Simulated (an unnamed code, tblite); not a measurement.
Oligo(furan), silylethynyl ends: gap (eV) at several levels, gas phase, relaxed structures; the unnamed code, xTB through tblite. The structures are stationary points that may keep the symmetry of their start.

| species | state | geometry | GFN1-xTB | GFN2-xTB | PBE-D4/def2-SVP | r2SCAN-D4/def2-TZVP | PBE0-D4/def2-SVP | PBE0-D4/def2-TZVP |
| --- | --- | --- | --- | --- | --- | --- | --- | --- |
| C[Si](C)(C)C#Cc1ccc(-c2ccc(-c3ccc(-c4ccc(C#C[Si](C)(C)C)o4)o3)o2)o1 | singlet | PBE-D4/def2-SVP | 1.91 | 1.97 | 1.90 | 1.96 | 3.23 | 3.16 |
| C[Si](C)(C)C#Cc1ccc(-c2ccc(-c3ccc(-c4ccc(-c5ccc(-c6ccc(C#C[Si](C)(C)C)o6)o5)o4)o3)o2)o1 | singlet | PBE-D4/def2-SVP | 1.75 | 1.80 | 1.67 | 1.71 | 2.95 | 2.86 |

Task: Estimate the rows for C[Si](C)(C)C#Cc1ccc(-c2ccc(-c3ccc(C#C[Si](C)(C)C)o3)o2)o1 (singlet, PBE-D4/def2-SVP geometry).

Result: 
```csv
species,state,geometry,GFN1-xTB,GFN2-xTB,PBE-D4/def2-SVP,r2SCAN-D4/def2-TZVP,PBE0-D4/def2-SVP,PBE0-D4/def2-TZVP
C[Si](C)(C)C#Cc1ccc(-c2ccc(-c3ccc(C#C[Si](C)(C)C)o3)o2)o1,singlet,PBE-D4/def2-SVP,2.06,2.13,2.08,2.15,3.46,3.39
```

Over the 3 species that have every level, the mean is 1.91 at GFN1-xTB, 1.97 at GFN2-xTB, 1.88 at PBE-D4/def2-SVP, 1.94 at r2SCAN-D4/def2-TZVP, 3.21 at PBE0-D4/def2-SVP, 3.14 at PBE0-D4/def2-TZVP. Orbital gaps grow with the share of exact exchange and aren't one observable across functionals.
